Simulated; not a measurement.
C2H7FOSeSi (`CO[SiH](F)[Se]C`), relaxed with RKS PBE0-D4/def2-TZVP from a GFN2-xTB geometry. The force threshold is 0.005 eV/Å; the program also tests the step.

Charge 0, multiplicity 1.

Start:

```xyz
13

C    -0.777    0.173    2.529
O     0.253    0.671    1.730
Si    0.766    0.156    0.302
F     1.581    1.425   -0.233
Se   -0.980   -0.309   -1.057
C     0.013   -0.332   -2.741
H    -0.430   -0.695    3.094
H    -1.075    0.961    3.221
H    -1.638   -0.120    1.919
H     1.738   -0.922    0.367
H     0.487    0.635   -2.883
H     0.759   -1.120   -2.707
H    -0.697   -0.523   -3.540
```

| step | energy (eV) | largest force (eV/Å) | largest move (Å) |
| --- | --- | --- | --- |
| 1 | -80167.8159 | 0.858 | 0.000 |
| 2 | -80167.8571 | 0.397 | 0.060 |
| 3 | -80167.8711 | 0.144 | 0.051 |
| 4 | -80167.8770 | 0.119 | 0.056 |
| 5 | -80167.8810 | 0.117 | 0.079 |
| 6 | -80167.8838 | 0.103 | 0.062 |
| 7 | -80167.8861 | 0.130 | 0.078 |
| 8 | -80167.8862 | 0.141 | 0.072 |
| 9 | -80167.8886 | 0.087 | 0.029 |
| 10 | -80167.8908 | 0.070 | 0.057 |
| 11 | -80167.8937 | 0.138 | 0.081 |
| 13 (rejected) | -80167.8803 | 0.535 | 0.098 |
| 15 | -80167.8980 | 0.059 | 0.098 |
| 17 | -80167.8992 | 0.037 | 0.056 |
| 19 | -80167.9001 | 0.049 | 0.017 |
| 21 | -80167.9005 | 0.012 | 0.013 |
| 23 | -80167.9005 | 0.008 | 0.004 |
| 25 | -80167.9006 | 0.003 | 0.002 |
| 27 | -80167.9006 | 0.007 | 0.007 |
| 29 | -80167.9006 | 0.005 | 0.009 |
| 31 | -80167.9006 | 0.005 | 0.008 |

End:

```xyz
13

C    -0.752    0.037    2.463
O     0.166    0.832    1.742
Si    0.733    0.520    0.255
F     1.772    1.683   -0.052
Se   -0.969    0.479   -1.220
C     0.016   -0.446   -2.640
H    -0.317   -0.935    2.718
H    -0.996    0.564    3.387
H    -1.672   -0.127    1.894
H     1.489   -0.753    0.164
H     0.660    0.255   -3.165
H     0.600   -1.264   -2.222
H    -0.731   -0.846   -3.323
```

It took 100 s on 2 threads of an AMD EPYC 7R13 on a shared host and a share of an NVIDIA H100 80 GB, with 0.96 GiB of host memory at the peak.
